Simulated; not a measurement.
Two isomers of C3H7NSi: A = `NC#CC[SiH3]`, B = `C#C[SiH2]CN`.

Calculated with an electronic-structure code (gas phase, PBE0-D4/def2-TZVP geometries, no zero-point term in ΔE). CCSD(T)/CBS is the MP2 limit (def2-TZVPP, def2-QZVPP) plus CCSD(T) − MP2 in def2-TZVPP, frozen cores. Functionals use def2-TZVPP. B3LYP here is the variant with VWN-RPA as its local correlation; programs differ in this. Each species was taken in one conformer, which may not be the lowest.

Which isomer does CCSD(T)/CBS put lower? Give the gap. (An estimate is asked.)

The calculation gave: B, by 37.0 kJ/mol.

Give E(B) − E(A) in kJ/mol with B3LYP-D4, ωB97M-V, PBE-D4, CCSD/def2-TZVPP, r2SCAN-D4, MP2/def2-TZVPP, HF/def2-TZVPP. (An estimate is asked.)

The program gave: B3LYP-D4 -21.3, ωB97M-V -27.7, PBE-D4 -11.9, CCSD/def2-TZVPP -33.9, r2SCAN-D4 -19.3, MP2/def2-TZVPP -32.8, HF/def2-TZVPP -26.7. None reverses the order clearly.

Largest T1 diagnostic: 0.012.

The D4 term adds −3.1 kJ/mol with B3LYP and −1.6 kJ/mol with PBE0; it sums over pairs of atoms, weighted by their polarisabilities, and B3LYP, whose exchange is more repulsive, gets the larger term. In def2-TZVPP, CCSD(T) changes the Hartree–Fock value by −8.3 kJ/mol (the triples alone add −1.1 kJ/mol) and MP2 changes it by −6.1 kJ/mol.

Wall-clock times of runs on species here (12 atoms): PBE-D4/def2-TZVPP single point (2 runs), 1.6 to 2 s each; B3LYP-D4/def2-TZVPP single point (2 runs), 2.7 to 3.8 s each; MP2/def2-QZVPP single point (2 runs), 14 to 18 s each; PBE0-D4/def2-TZVP vibrational analysis, 2.2 min. They ran on 4 threads of AMD EPYC 7B13 or Intel Xeon 6975P-C. The hosts were shared with other jobs. The program was a development build.
